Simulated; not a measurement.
Results at the PBE0-D4/def2-TZVP geometry: HOMO energy (PBE0/def2-TZVPP) -8.76 eV; LUMO energy (PBE/def2-TZVPP) -3.44 eV; LUMO energy (ωB97M-V/def2-TZVPP) -0.66 eV.

Which molecule gave them?
A. `CC(C)[NH][Zr]([F])([F])[NH]C(C)C`
B. `C[O][Zr]([NH2])([OH])[F]`
C. `C#[C][Zr]([F])([Cl])[Cl]`
D. `[CH3][Zr]([CH3])([CH3])[OH]`

C. The others give `CC(C)[NH][Zr]([F])([F])[NH]C(C)C`: -6.78, -1.28, 0.98; `C[O][Zr]([NH2])([OH])[F]`: -7.20, -0.88, 0.70; `[CH3][Zr]([CH3])([CH3])[OH]`: -7.24, -1.51, 0.84.

Wall times of runs on species here: PBE0-D4/def2-TZVP vibrational analysis (2 runs), 1.8 to 2.3 min each. They ran on 2 to 4 threads of AMD EPYC 7R13 or Arm Neoverse V1, plus one NVIDIA H100 GPU for one of the runs. Shared hosts and GPUs; development build.
